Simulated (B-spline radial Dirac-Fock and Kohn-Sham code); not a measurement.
## Radiative decay of the L3 hole in At

System: neutral astatine, [Xe] 4f14 5d10 6s2 6p5.

Model: independent-particle radiative and Coulomb Auger rates from relativistic LDA hole-state orbitals, with Dirac-Fock energies. Program: an atomic code on a B-spline grid.

```tsv
line	multipole	energy (eV)	width (meV)	share (%)	tabulated share (%)
Lℓ	E1	9887.3	101	4.14	4.24
L3-M2	E2	10205.9	1.23	0.0501	–
L3-M3	E2	10791.0	1.11	0.0453	–
Lα2	E1	11303.7	193	7.86	7.84
Lα1	E1	11424.8	1700	69.2	69.0
Lβ6	E1	13161.3	25.5	1.04	1.06
Lβ15	E1	13675.7	36.6	1.49	1.50
Lβ2	E1	13703.2	332	13.5	13.7
L3-N7	E2	14007.5	1.95	0.0794	–
Lβ7	E1	14008.0	5.91	0.241	0.242
L3-O4	E1	14166.2	5.51	0.225	–
Lβ5	E1	14170.2	49.6	2.02	–
L3-P1	E1	14190.0	0.961	0.0392	–
```

The listed lines hold 100.0 % of the radiative rate. The radiative width is 2.45 eV in the length form and 2.49 eV in the velocity form; the two differ because the transition energies are not eigenvalue differences of the potential that gave the orbitals. Tabulated shares: Scofield radiative rates as tabulated in xraylib 4.2.

Values without a named source are computed, but for edge energies of neutral atoms, which are taken from tables.
